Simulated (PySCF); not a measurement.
PySCF was given this input:
```python
from pyscf import gto, scf, solvent

mol = gto.M(
    atom='''
C     1.44538618   -0.75545318    0.15110059
C     0.54928130    0.30714411   -0.12707092
O     0.80445865    1.18727920   -0.94824268
C    -0.75090609    0.30809842    0.66063153
C    -1.67588226   -0.77857191    0.11416081
H     1.23383447   -1.48545118    0.91118282
H     2.41119489   -0.77120502   -0.32326538
H    -0.54594098    0.12537383    1.71682460
H    -1.22109494    1.28607918    0.55487985
H    -2.60737739   -0.79427592    0.67530114
H    -1.90331819   -0.58692520   -0.93180302
H    -1.21024177   -1.75913405    0.18988933
''',
    basis='6-31g',
    spin=1,
    verbose=4,
)

mf = scf.UHF(mol)
mf = mf.PCM()
mf.with_solvent.method = 'IEF-PCM'
mf.with_solvent.eps = 78.3553
mf.with_solvent.vdw_scale = 1.1
mf.kernel()
```

Problem. What does this run give for the number of basis functions, total energy, nuclear repulsion energy, HOMO energy, dipole moment, Mulliken (on the basis functions themselves) charges in atom order?

Solution. 
number of basis functions: 59
total energy: -230.2910 Eh
nuclear repulsion energy: 168.8607 Eh
HOMO energy: -10.92 eV
dipole moment: 4.29 D
Mulliken (on the basis functions themselves) charges in atom order: C1 -0.33, C2 0.42, O3 -0.58, C4 -0.38, C5 -0.47, H6 0.22, H7 0.21, H8 0.20, H9 0.19, H10 0.17, H11 0.17, H12 0.17

These values belong to the state on which the SCF converged, which isn't shown to be the lowest.
